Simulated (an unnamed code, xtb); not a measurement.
C4H3FN2S: which of two isomers lies lower

Structure X: `C=Cc1nc(F)ns1`, a singlet. Structure Y: `Fc1cc(S)cnn1`, a singlet. Both are isolated molecules in the gas phase, relaxed with PBE-D3(BJ)/def2-SVP; the shapes shown needn't be the lowest conformers.

X (Å):

```xyz
11

C    -1.3444   -0.6560    1.9780
C    -1.1225   -1.0351    0.7005
C     0.1833   -0.9504    0.0640
C     2.2924   -0.5899   -0.3005
F     3.5062   -0.1953    0.0453
N     1.3005   -0.5074    0.6189
N     2.0869   -1.0483   -1.5213
S     0.4650   -1.4475   -1.6030
H    -0.5204   -0.2608    2.5920
H    -2.3449   -0.7336    2.4284
H    -1.9443   -1.4316    0.0816
```

Y (Å):

```json
{"atom": "C", "x (Å)": "0.1440", "y (Å)": "1.3740", "z (Å)": "2.0812"}
{"atom": "C", "x (Å)": "-0.9166", "y (Å)": "0.8683", "z (Å)": "1.3136"}
{"atom": "C", "x (Å)": "-0.6820", "y (Å)": "0.7769", "z (Å)": "-0.0635"}
{"atom": "C", "x (Å)": "0.5963", "y (Å)": "1.2055", "z (Å)": "-0.5147"}
{"atom": "F", "x (Å)": "-0.0217", "y (Å)": "1.4843", "z (Å)": "3.4016"}
{"atom": "N", "x (Å)": "1.5441", "y (Å)": "1.6742", "z (Å)": "0.2988"}
{"atom": "N", "x (Å)": "1.3214", "y (Å)": "1.7618", "z (Å)": "1.6126"}
{"atom": "S", "x (Å)": "-1.8379", "y (Å)": "0.1799", "z (Å)": "-1.2499"}
{"atom": "H", "x (Å)": "-1.8615", "y (Å)": "0.5703", "z (Å)": "1.7908"}
{"atom": "H", "x (Å)": "-2.8384", "y (Å)": "-0.0849", "z (Å)": "-0.3633"}
{"atom": "H", "x (Å)": "0.8631", "y (Å)": "1.1668", "z (Å)": "-1.5841"}
```

Energies in hartree; the thermal terms are from GFN2-xTB frequencies at re-optimised GFN2-xTB minima (ideal gas, soft modes damped towards free rotors, one conformer each, 298.15 K, 1 atm) and include the zero-point energy:

|  | X | Y |
| --- | --- | --- |
| E, CCSD(T)/def2-SVP | −759.861152 | −759.844700 |
| E, MP2/def2-SVP | −759.777077 | −759.763146 |
| E, MP2/def2-TZVPP | −760.634708 | −760.614272 |
| zero-point energy | 0.066662 | 0.064172 |
| H(298 K) − E | 0.074640 | 0.072038 |
| G(298 K) − E | 0.034668 | 0.032549 |

**Question.** Correct the CCSD(T) difference for the basis set by the MP2 change, then work out ΔE, ΔE₀, ΔH and ΔG for X → Y in kcal/mol (1 Eh = 627.51 kcal/mol) and the equilibrium ratio [Y]/[X].

**Answer.** 1. Differences Y − X: CCSD(T) +0.016452, MP2 in the small set +0.013931, MP2 in the large set +0.020436 Eh.
2. ΔE = +0.016452 + (+0.020436 − (+0.013931)) = +0.022957 Eh = +14.41 kcal/mol.
3. ΔE₀ = ΔE + ΔZPE = +0.022957 + (−0.002490) Eh = +12.84 kcal/mol.
4. ΔH = ΔE + (−0.002602) Eh = +12.77 kcal/mol.
5. ΔG = ΔE + (−0.002119) Eh = +13.08 kcal/mol, so ΔS = (ΔH − ΔG)/T = −4.3 J/(mol K).
6. kT = 0.9442 mEh, so K = [Y]/[X] = exp(−ΔG/kT) = exp(−22.07) ≈ 2.6 × 10^−10.

Structure X is favoured at this temperature. An error of 1 kcal/mol in ΔG would change K by a factor of 5.4. The basis-set step is large, which makes the value less sure. HF/STO-3G gave ΔE the other sign. Mirror images and further conformers aren't counted.

As drawn, Y has 3 C∷C, 1 C–S, 1 N∷N, 1 S–H in place of 1 C=C, 1 C–C, 1 C∷N, 1 N∷S, 1 C∷S, 1 C–H (∷ is an aromatic bond). Structure X has a 5-membered ring (with an aromatic ring), Y a 6-membered ring (with an aromatic ring).

Other levels gave ΔE = +10.4 (GFN2-xTB); −1.3 (HF/STO-3G, GFN2-xTB geometries); +9.0 (r2SCAN-D4/def2-SVP, GFN2-xTB geometries); +8.6 (PBE-D3(BJ)/def2-SVP); +8.0 (HF/def2-SVP); +8.7 (MP2/def2-SVP); +10.3 (CCSD(T)/def2-SVP) kcal/mol. The correlated steps freeze 12 core orbitals. Programs: unnamed code, xtb 6.7.1.

Wall times with 11 atoms in the input: unnamed code (10 runs), 0.22 to 19 s each. They ran on 4 threads of Arm Neoverse V2. The times give a sense of scale. The hosts were shared, and the unnamed code was a development build.
